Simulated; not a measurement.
Results of a calculation; reference values are marked as such.
The protactinium ion Pa6+, 85 electrons, occupied as [Hg] 6p5 (the NIST ground configuration). Code: a radial shooting solver on a logarithmic mesh with Libxc functionals. Model: scalar-relativistic Kohn-Sham, r2SCAN, spin-polarised, spherical densities, finite nucleus; open shells are filled with parallel spins first (spin-orbit coupling, left out, can overturn this in heavy ions); meta-GGA in the generalised Kohn-Sham scheme; Fermi nuclear charge, rms radius 5.6995 fm.

X-ray form factor f0, the Fourier transform of the density (f0(0) = 85):

sin(theta)/lambda (1/angstrom),f0 (electrons)
0.05,84.282
0.1,82.243
0.15,79.190
0.2,75.522
0.25,71.620
0.3,67.770
0.4,60.784
0.5,54.862
0.6,49.750
0.8,41.311
1,34.855
1.25,28.682
1.5,23.820
2,17.319

Cost: the run behind this took 0.3 s (wall time) on one thread (processor not recorded).
